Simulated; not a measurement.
**Molecular dynamics of FH7OSi2**

Input file:

```yaml
crystal:
  periodic: [false, false, false]
  atoms:
    - { symbol: Si, position_ang: [-0.366118, -0.299785, -0.663579] }
    - { symbol: F, position_ang: [1.115327, 1.087923, -0.695543] }
    - { symbol: H, position_ang: [0.097104, -0.69669, -2.01139] }
    - { symbol: H, position_ang: [-1.761891, -0.865654, -0.615432] }
    - { symbol: Si, position_ang: [0.725192, -0.959264, 1.291583] }
    - { symbol: H, position_ang: [-0.003267, 1.745881, -0.681292] }
    - { symbol: O, position_ang: [-1.028986, 1.457244, -0.56548] }
    - { symbol: H, position_ang: [0.570353, 0.152255, 2.267494] }
    - { symbol: H, position_ang: [0.127236, -2.188619, 1.881286] }
    - { symbol: H, position_ang: [2.166866, -1.189591, 1.031272] }
    - { symbol: H, position_ang: [-1.641715, 1.756299, -1.238822] }
basis:
  gaussian: { orbitals: cc-pVDZ }
hamiltonian:
  xc: { name: BHLYP }
  dispersion: d4
md:
  timestep: 0.5
  n_steps: 200
  ensemble: nve
  temperature: 100.0
  initial_velocities: maxwell_boltzmann
  seed: 9215
```

Command:

```bash
$ dft run input.yaml --threads 2 --pin off --max-ram 3072MiB --backend cpu --events-out ev --progress --plain --runs-dir out
```

It starts at the highest image of a converged band, a first-order saddle point between two minima.

Output, in part (step lines, the closing report, with atoms numbered from 0):

```
md step     0: t =     0.00 fs  T =   100.0 K  F+E_penalty+E_count = -20631.30540111 eV  E_kin = 0.116334 eV  conserved = -20631.18906711 eV  (24 SCF iters)
md step     1: t =     0.50 fs  T =    98.1 K  F+E_penalty+E_count = -20631.30311504 eV  E_kin = 0.114082 eV  conserved = -20631.18903302 eV  (31 SCF iters)
md step     2: t =     1.00 fs  T =    92.8 K  F+E_penalty+E_count = -20631.29687349 eV  E_kin = 0.107938 eV  conserved = -20631.18893577 eV  (25 SCF iters)
md step     3: t =     1.50 fs  T =    85.4 K  F+E_penalty+E_count = -20631.28821613 eV  E_kin = 0.099403 eV  conserved = -20631.18881309 eV  (25 SCF iters)
md step     4: t =     2.00 fs  T =    77.7 K  F+E_penalty+E_count = -20631.27908495 eV  E_kin = 0.090379 eV  conserved = -20631.18870545 eV  (25 SCF iters)
md step     5: t =     2.50 fs  T =    71.0 K  F+E_penalty+E_count = -20631.27118475 eV  E_kin = 0.082542 eV  conserved = -20631.18864235 eV  (23 SCF iters)
md step     6: t =     3.00 fs  T =    66.1 K  F+E_penalty+E_count = -20631.26551492 eV  E_kin = 0.076880 eV  conserved = -20631.18863491 eV  (24 SCF iters)
md step     7: t =     3.50 fs  T =    63.2 K  F+E_penalty+E_count = -20631.26219927 eV  E_kin = 0.073527 eV  conserved = -20631.18867232 eV  (24 SCF iters)
[... lines left out ...]
Total energy: -20632.17689115 eV, -758.2185157580 hartree
Atom 0 at     0.128760    -0.501505    -0.614518 Å, force    -0.379404     0.631911    -0.431939 eV/Å
Atom 1 at     0.852272     0.945413    -0.947883 Å, force     0.273152    -0.291356    -0.050431 eV/Å
Atom 2 at     0.546635    -1.495505    -1.659475 Å, force    -0.109597     0.215402     0.142682 eV/Å
Atom 3 at    -1.329352    -0.182842    -0.694372 Å, force     0.222856    -0.426031     0.014840 eV/Å
Atom 4 at     0.790478    -1.223276     1.489654 Å, force    -0.273126    -0.108883    -0.056173 eV/Å
Atom 5 at    -1.367748     3.181004    -1.198271 Å, force     0.411098     0.341219    -0.269993 eV/Å
Atom 6 at    -1.605885     2.373882    -0.761716 Å, force     0.261001    -0.283558     0.077621 eV/Å
Atom 7 at     0.590687    -0.146624     2.488556 Å, force    -0.029283    -0.051836     0.112690 eV/Å
Atom 8 at    -0.064693    -2.414486     1.782531 Å, force     0.099132     0.099322     0.151942 eV/Å
Atom 9 at     2.203193    -1.636996     1.460073 Å, force     0.253780    -0.075909     0.073549 eV/Å
Atom 10 at    -2.516877     2.522677    -0.560863 Å, force    -0.729610    -0.050281     0.235212 eV/Å
Dipole moment:    -0.403445     0.113900     0.024655 e Å
```

The steps, from the saved trajectory:

```
time (fs)  T (K)  potential energy less start (eV)  conserved less start (meV/atom)
        0    100                             0.000                             0.00
        3     66                             0.040                             0.04
        6     60                             0.046                             0.03
        9     46                             0.063                             0.02
       12     48                             0.060                             0.02
       15     67                             0.039                             0.03
       18     73                             0.031                             0.02
       21     82                             0.021                             0.02
       24    104                            -0.005                             0.02
       27    121                            -0.024                             0.04
       30    169                            -0.080                             0.02
       33    215                            -0.134                             0.00
       36    237                            -0.159                             0.03
       39    253                            -0.178                             0.03
       42    248                            -0.172                             0.01
       45    248                            -0.171                             0.02
       48    256                            -0.181                             0.04
       51    278                            -0.207                             0.02
       54    332                            -0.270                             0.00
       57    363                            -0.305                             0.04
       60    387                            -0.333                             0.03
       63    423                            -0.376                            -0.01
       66    429                            -0.382                             0.03
       69    453                            -0.410                             0.04
       72    504                            -0.470                             0.00
       75    563                            -0.538                             0.01
       78    636                            -0.623                             0.03
       81    705                            -0.704                             0.02
       84    774                            -0.785                            -0.02
       87    785                            -0.797                             0.03
       90    792                            -0.804                             0.04
       93    821                            -0.839                            -0.01
       96    836                            -0.856                             0.01
       99    847                            -0.868                             0.03
```

All steps were run. The conserved energy stayed within 0.055 meV per atom of its start (net change 0.0063 meV per atom), so the integration is sound. The kinetic energy rose, since the run started high on the potential surface and went downhill. It ends in pieces (FH5Si2 + H2O), so much of that is their flight and rotation, not heat. A run of 0.1 ps of so small a system gives no equilibrium averages. The orbitals stay closed-shell, which can raise the energy where a bond breaks towards radicals; this wasn't checked here.

Between its relaxed ends the band would form Si1–O7, F2–H6 and break Si1–F2, H6–O7. These pairs go: Si1–O7 1.88 → 3.36 Å, F2–H6 1.30 → 3.16 Å, Si1–F2 2.03 → 1.65 Å, H6–O7 1.07 → 0.95 Å. In the last frame they stand as before the step (other bonds may differ from the relaxed reactants and products). It ends as FH5Si2 + H2O. Pairs count as bonded within 1.25 times the sum of covalent radii (0.12 Å more for H–H).

Last frame:

```xyz
11
Properties=species:S:1:pos:R:3
Si 0.129 -0.501 -0.615
F 0.852 0.945 -0.948
H 0.547 -1.496 -1.659
H -1.329 -0.183 -0.694
Si 0.790 -1.223 1.490
H -1.368 3.181 -1.198
O -1.606 2.374 -0.762
H 0.591 -0.147 2.489
H -0.065 -2.414 1.782
H 2.203 -1.637 1.460
H -2.517 2.523 -0.561
```

Time of the run: 3.7 min on 2 threads of AMD EPYC 9R45 96-Core Processor (Zen 5) (shared host), peak memory 0.23 GiB.
